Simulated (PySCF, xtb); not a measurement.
**Two structures of C2H3InO**

Structure X: a singlet given by its coordinates. Structure Y: `C=[C](O)[In]`, a singlet. Both are isolated molecules in the gas phase, relaxed with PBE0-D3(BJ)/def2-SVP; the shapes shown needn't be the lowest conformers.

X (Å):

```xyz
7

C    -0.7788   -0.1617   -0.6278
C     0.6015   -0.7104   -0.8213
In    2.5065   -1.8784   -0.2327
O     1.2141   -0.4881   -1.8700
H    -1.4711   -0.9937   -0.4206
H    -0.7877    0.4753    0.2716
H    -1.1198    0.4117   -1.5061
```

Close contacts (Å): C1–C2 1.50, C2–In3 2.31, C2–O4 1.23, In3–O4 2.51, C1–H5 1.10, C1–H6 1.10, C1–H7 1.10.

Y (Å):

```yaml
atoms:
  - { symbol: C, position_ang: [2.2030, -0.1579, -0.4895] }
  - { symbol: C, position_ang: [2.5900, 0.9857, -1.0861] }
  - { symbol: In, position_ang: [3.4022, -0.8541, 1.3116] }
  - { symbol: O, position_ang: [1.1486, -0.8936, -0.9165] }
  - { symbol: H, position_ang: [0.7459, -0.4666, -1.6893] }
  - { symbol: H, position_ang: [2.0781, 1.4085, -1.9658] }
  - { symbol: H, position_ang: [3.4484, 1.5524, -0.7105] }
```

Problem. Estimate E(Y) − E(X) at the level CCSD(T)/def2-SVP + ΔMP2/def2-TZVPP.

Solution. Calculated at CCSD(T)/def2-SVP + ΔMP2/def2-TZVPP: E(Y) − E(X) = +11.2 kcal/mol, so structure X lies lower.

The same difference at several levels:

```csv
level,geometry,E(Y) − E(X) (kcal/mol),departure from the last row (kcal/mol),"job, with rough time for the two"
PBE0-D3(BJ)/def2-SVP,PBE0-D3(BJ)/def2-SVP,+12.8,+1.5,"optimisation, 1.8 min"
HF/def2-SVP,PBE0-D3(BJ)/def2-SVP,+12.3,+1.0,part of the CCSD(T) run
MP2/def2-SVP,PBE0-D3(BJ)/def2-SVP,+14.3,+3.1,part of the CCSD(T) run
CCSD(T)/def2-SVP,PBE0-D3(BJ)/def2-SVP,+14.6,+3.4,single point
CCSD(T)/def2-SVP + ΔMP2/def2-TZVPP,PBE0-D3(BJ)/def2-SVP,+11.2,,"single point, 80 s"
```

The levels shown agree on the order. The largest departure from CCSD(T)/def2-SVP + ΔMP2/def2-TZVPP is that of CCSD(T)/def2-SVP, 3.4 kcal/mol. No reliable frequencies are at hand for Y, so it isn't confirmed as a minimum. Levels run at GFN2-xTB geometries aren't shown. The last row adds to CCSD(T) the change of the MP2 difference between the two basis sets, here −3.4 kcal/mol, a large step that makes the value less sure.

The correlated steps freeze 7 core orbitals; the filled d shell of In is correlated, in a basis made for valence electrons. Atoms past krypton carry core potentials in the def2 sets and no spin–orbit term is included. Programs: PySCF 2.14.0, xtb 6.7.1; the last row on 2 threads of Arm Neoverse V1 on a shared host.
